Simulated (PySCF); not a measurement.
# Steps of a relaxation of Ac(OH)3

Ac(OH)3 (singlet). PySCF 2.14.0, RKS PBE, Ac Stuttgart RSC 1997 with ECP60, O def2-SVP, H def2-SVP; non-relativistic Hamiltonian with scalar-relativistic core potentials where named; density fitting; no spin-orbit coupling. Origin of the start: template. Columns: position (Å) and force (eV/Å). Energies are counted from the last step; some of the 12 steps are shown. Forces carry noise of the integration grid, about 0.01 to 0.03 eV/Å.

Run from Python with OMP_NUM_THREADS=4. Where DIIS fails, smearing, a level shift and second-order steps follow.
It took 59 s on 4 threads of Arm Neoverse V2 (shared host), from the converged density of the start.

```xyz
7
step 0  E = 0.249 eV
Ac    0.0000    0.0000   -0.0038    -0.01    0.00   -0.47
O     2.2968    0.0000   -0.0038    -1.00    0.00    0.28
H     3.1968    0.0000    0.3462     0.28    0.00   -0.12
O    -1.1484    1.9891   -0.0038     0.50   -0.86    0.28
H    -1.5984    2.7685    0.3462    -0.14    0.24   -0.12
O    -1.1484   -1.9891   -0.0038     0.50    0.86    0.28
H    -1.5984   -2.7685    0.3462    -0.14   -0.24   -0.12
```

```xyz
7
step 4  E = 0.020 eV
Ac    0.0000    0.0000   -0.4582    -0.01    0.00   -0.25
O     2.1499    0.0000    0.0902     0.35    0.00    0.05
H     3.0682    0.0000    0.4037    -0.06    0.00    0.03
O    -1.0750    1.8619    0.0902    -0.17    0.30    0.05
H    -1.5341    2.6571    0.4037     0.03   -0.05    0.03
O    -1.0750   -1.8619    0.0902    -0.17   -0.30    0.05
H    -1.5341   -2.6571    0.4037     0.03    0.05    0.03
```

```xyz
7
step 7  E = 0.004 eV
Ac    0.0000    0.0000   -0.5601    -0.01    0.00    0.09
O     2.1443    0.0000    0.0687     0.07    0.00   -0.01
H     3.0339    0.0000    0.4591    -0.13    0.00   -0.02
O    -1.0721    1.8570    0.0687    -0.03    0.06   -0.01
H    -1.5170    2.6275    0.4591     0.06   -0.11   -0.02
O    -1.0721   -1.8570    0.0687    -0.03   -0.06   -0.01
H    -1.5170   -2.6275    0.4591     0.06    0.11   -0.02
```

Where does the relaxation end?

It converges at step 11 in C3v:
```xyz
7
step 11  E = 0
Ac    0.0000    0.0000   -0.6188
O     2.1289    0.0000    0.0454
H     2.9832    0.0000    0.5020
O    -1.0644    1.8437    0.0454
H    -1.4916    2.5836    0.5020
O    -1.0644   -1.8437    0.0454
H    -1.4916   -2.5836    0.5020
```

How did the contacts change?


| contact | start (Å) | end (Å) |
| --- | --- | --- |
| Ac1–O2 (OH) | 2.297 | 2.230 |
| Ac1–O4 (OH) | 2.297 | 2.230 |
| Ac1–O6 (OH) | 2.297 | 2.230 |
